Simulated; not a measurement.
Program: an electronic-structure code. Geometries: PBE0-D4/def2-TZVP. ΔE: electronic, gas phase. CCSD(T)/CBS is the MP2 limit (def2-TZVPP, def2-QZVPP) plus CCSD(T) − MP2 in def2-TZVPP, frozen cores. DFT in def2-TZVPP. One conformer a species, not always the lowest.

Consider the redistribution: `OB(O)CF` + `O[SiH](F)CCl` → `OB(F)CF` + `O[SiH](O)CCl`.

```tsv
level	ΔE (kJ/mol)
PBE0-D4	6.5
MP2/def2-QZVPP	7.4
```

(1) What does CCSD(T)/CBS give? (Best estimate.)

Largest T1 diagnostic among the species: 0.012.

## Answers

(1) Computed: +7.4 kJ/mol. The listed levels differ from it by -0.9, 0.0 kJ/mol.

CCSD(T)/CBS has its own doubt, a few kJ/mol and more with outer-core shells, so smaller differences from it don't rank the levels.

Wall-clock times of runs on species here: PBE0-D4/def2-TZVP vibrational analysis (3 runs), 46 s to 2.3 min each. They ran on 2 to 4 threads of AMD EPYC 9R45 or Arm Neoverse V1 (where recorded). Some shared hosts; development build.
